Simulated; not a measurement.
`C[SiH2][SiH](C)Cl` + `NCF` → `C[SiH2]NCF` + `C[SiH2]Cl`  (cleavage of the Si–Si bond)

Computed with an electronic-structure code on PBE0-D4/def2-TZVP structures; ΔE is electronic, products minus reactants. CCSD(T)/CBS is the MP2 limit (def2-TZVPP, def2-QZVPP) plus CCSD(T) − MP2 in def2-TZVPP, frozen cores. Functionals use def2-TZVPP. B3LYP here is the variant with VWN-RPA as its local correlation; programs differ in this. Each species was taken in one conformer, which may not be the lowest.

| level | ΔE (kcal/mol) | difference from CCSD(T)/CBS |
| --- | --- | --- |
| B3LYP-D4 | -10.4 | 0.8 |
| ωB97M-V | -12.1 | -0.9 |
| r2SCAN | -9.9 | 1.3 |
| PBE0 | -8.1 | 3.1 |
| B3LYP | -11.1 | 0.1 |
| HF/def2-TZVPP | -14.9 | -3.7 |
| MP2/def2-TZVPP | -12.8 | -1.6 |
| HF/def2-QZVPP | -15.3 | -4.1 |
| HF/CBS(def2) | -15.3 | -4.1 |
| MP2/CBS(def2) | -12.6 | -1.4 |
| CCSD(T)/CBS | -11.2 | 0 |

Largest T1 diagnostic among the species: 0.011.

In def2-TZVPP, CCSD(T) changes the Hartree–Fock value by +3.5 kcal/mol (the triples alone add +0.6 kcal/mol) and MP2 changes it by +2.1 kcal/mol. From PBE to PBE0 (25 % exact exchange), in def2-TZVPP and without D4, ΔE moves by −1.4 kcal/mol.

CCSD(T)/CBS has its own doubt, a few kJ/mol and more with outer-core shells, so smaller differences from it don't rank the levels.

Wall-clock times of runs on species here (7 to 14 atoms): PBE0-D4/def2-TZVPP single point (4 runs), 1.1 to 3.6 s each on 2 to 4 threads, plus one NVIDIA H100 GPU for one of the runs; PBE0-D4/def2-TZVP vibrational analysis (2 runs), 32 to 74 s each on 2 threads. They ran on various AMD EPYC and Arm Neoverse processors (where recorded). Some hosts and some GPUs were shared with other jobs. The program was a development build.
